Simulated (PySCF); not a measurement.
Species: C6H4ClF.
SMILES with atom numbers: `[CH2:1]=[C:2]1[CH:3]=[C:4]([Cl:5])/[C:6]1=[CH:7]\[F:8]`

Structure used (GFN2-xTB), in Å, numbered top down from 1:
```
atom  x, y, z in Å
C1    -1.9624    0.3238    0.2471
C2    -0.7604   -0.2172    0.1572
C3    -0.1784   -1.5608    0.3068
C4     1.0676   -1.1024    0.0301
Cl5    2.6009   -1.8040   -0.0847
C6     0.6121    0.2885   -0.1485
C7     1.1357    1.4652   -0.4437
F8     2.4447    1.6356   -0.6805
H9    -2.8256   -0.2715    0.4886
H10   -2.1203    1.3749    0.0832
H11   -0.5919   -2.5204    0.5419
H12    0.5790    2.3876   -0.5234
```

Probes without a nucleus sit at each ring's centroid and 1 Å off its mean plane on both sides; NICS is minus the shielding there, NICSzz its component along the normal. Level: GIAO PBE0/pcSseg-1 (PySCF, non-relativistic, gas phase) on the GFN2-xTB geometry, one conformer.

Ring bond lengths (Å), with Mayer bond orders in brackets: C2–C3 1.472 (1.01), C3–C4 1.356 (1.54), C4–C6 1.474 (0.98), C6–C2 1.494 (0.93).

Problem. Give the NICS values of each ring in ppm.

Solution. 
| ring | type | NICS(0) | NICS(1), two faces | NICS(1)zz, two faces | rms pucker (Å) | centre to ring atoms, mean (Å) |
| --- | --- | --- | --- | --- | --- | --- |
| C2–C3–C4–C6 | 4-membered carbocycle; formal bonds 1 double, 3 single | -0.1 | -3.0 / -3.0 | 1.9 / 1.9 | 0.00 | 1.02 |

Problem. What can be read from them?

Solution. 
- C2–C3–C4–C6: mean NICS(1)zz 1.9 ppm, near zero.

Problem. And the bond-length index? Use HOMA with the parameters of Krygowski (1993).

Solution. 
- C2–C3–C4–C6: HOMA -0.73 = 1 − EN − GEO, with mean bond length 1.449 Å, EN = α(Ropt − mean)² = 0.965 and GEO = α × variance = 0.763.

Problem. What is the mean of the two in-plane components of NICS at the second NICS(1) probe listed for ring C2–C3–C4–C6, 1 Å off the ring?

Solution. The isotropic value is a third of the trace: (3 × -3.0 − (1.9))/2 = -5.5 ppm.

Problem. Give the inner angles of the rings and the Hirshfeld charges of the ring atoms.

Solution. 
- C2–C3–C4–C6: C2 88.1° (-0.003 e), C3 92.0° (-0.046 e), C4 93.4° (+0.017 e), C6 86.5° (-0.044 e); sum 360.0° against 360° for a flat convex ring.

Run time: the PBE0/pcSseg-1 NMR shielding run behind this (12 atoms in its input) took 30 s (wall time) on one thread (processor not recorded).
